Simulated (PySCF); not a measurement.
## Steps of a relaxation of Bi(CH3)2F3

Bi(CH3)2F3 (singlet; a saddle point, relaxed within its symmetry). PySCF 2.14.0, RKS PBE, Bi def2-SVP with ECP60, C def2-SVP, H def2-SVP, F def2-SVP; non-relativistic Hamiltonian with scalar-relativistic core potentials where named; density fitting; no spin-orbit coupling. Origin of the start: template. Columns: position (Å) and force (eV/Å). Energies are counted from the last step; some of the 7 steps are shown. Forces carry noise of the integration grid, about 0.01 to 0.03 eV/Å.

Run from Python with OMP_NUM_THREADS=2. Where DIIS fails, smearing, a level shift and second-order steps follow.
It took 57 s on 2 threads of AMD EPYC 7R43 64-Core Processor (Zen 3), with other jobs on the host, from the converged density of the start.

```xyz
12
step 0  E = 0.622 eV
Bi    0.0000    0.0000    0.0000     0.00    0.00    0.00
C     0.0000    0.0000    2.2990     0.00    0.00   -0.19
H    -1.0277    0.0000    2.6623    -0.62    0.00   -0.14
H     0.5138   -0.8900    2.6623     0.30   -0.53   -0.14
H     0.5138    0.8900    2.6623     0.30    0.53   -0.14
C     0.0000    0.0000   -2.2990     0.00    0.00    0.19
H    -1.0277    0.0000   -2.6623    -0.62    0.00    0.14
H     0.5138    0.8900   -2.6623     0.30    0.53    0.14
H     0.5138   -0.8900   -2.6623     0.30   -0.53    0.14
F     1.9608    0.0000    0.0000     2.93    0.00    0.00
F    -0.9804    1.6981    0.0000    -1.44    2.58    0.00
F    -0.9804   -1.6981    0.0000    -1.44   -2.58    0.00
```

```xyz
12
step 2  E = 0.019 eV
Bi    0.0000    0.0000    0.0000     0.00    0.00    0.00
C     0.0000    0.0000    2.2794     0.00    0.00    0.09
H    -1.0628    0.0000    2.5911     0.09    0.00   -0.14
H     0.5314   -0.9204    2.5911    -0.05    0.08   -0.14
H     0.5314    0.9204    2.5911    -0.05   -0.08   -0.14
C     0.0000    0.0000   -2.2794     0.00    0.00   -0.09
H    -1.0628    0.0000   -2.5911     0.09    0.00    0.14
H     0.5314    0.9204   -2.5911    -0.05   -0.08    0.14
H     0.5314   -0.9204   -2.5911    -0.05    0.08    0.14
F     2.0821    0.0000    0.0000    -0.01    0.00    0.00
F    -1.0411    1.8032    0.0000     0.02    0.01    0.00
F    -1.0411   -1.8032    0.0000     0.02   -0.01    0.00
```

```xyz
12
step 4  E = 0.000 eV
Bi    0.0000    0.0000    0.0000     0.00    0.00    0.00
C     0.0000    0.0000    2.2533     0.00    0.00   -0.05
H    -1.0648    0.0000    2.5408     0.00    0.00    0.01
H     0.5324   -0.9222    2.5408     0.00    0.00    0.01
H     0.5324    0.9222    2.5408     0.00    0.00    0.01
C     0.0000    0.0000   -2.2533     0.00    0.00    0.05
H    -1.0648    0.0000   -2.5408     0.00    0.00   -0.01
H     0.5324    0.9222   -2.5408     0.00    0.00   -0.01
H     0.5324   -0.9222   -2.5408     0.00    0.00   -0.01
F     2.0840    0.0000    0.0000    -0.02    0.00    0.00
F    -1.0420    1.8048    0.0000     0.02    0.00    0.00
F    -1.0420   -1.8048    0.0000     0.02    0.00    0.00
```

Q: Where does the relaxation end?

A: It converges at step 6 in D3h:
```xyz
12
step 6  E = 0
Bi    0.0000    0.0000    0.0000
C     0.0000    0.0000    2.2496
H    -1.0641    0.0000    2.5397
H     0.5321   -0.9216    2.5397
H     0.5321    0.9216    2.5397
C     0.0000    0.0000   -2.2496
H    -1.0641    0.0000   -2.5397
H     0.5321    0.9216   -2.5397
H     0.5321   -0.9216   -2.5397
F     2.0831    0.0000    0.0000
F    -1.0415    1.8040    0.0000
F    -1.0415   -1.8040    0.0000
```

Q: How did the contacts change?

A: 
```tsv
contact	start (Å)	end (Å)
Bi1–C2 (CH3)	2.299	2.250
Bi1–C6 (CH3)	2.299	2.250
Bi1–F10 (F)	1.961	2.083
Bi1–F11 (F)	1.961	2.083
Bi1–F12 (F)	1.961	2.083
```
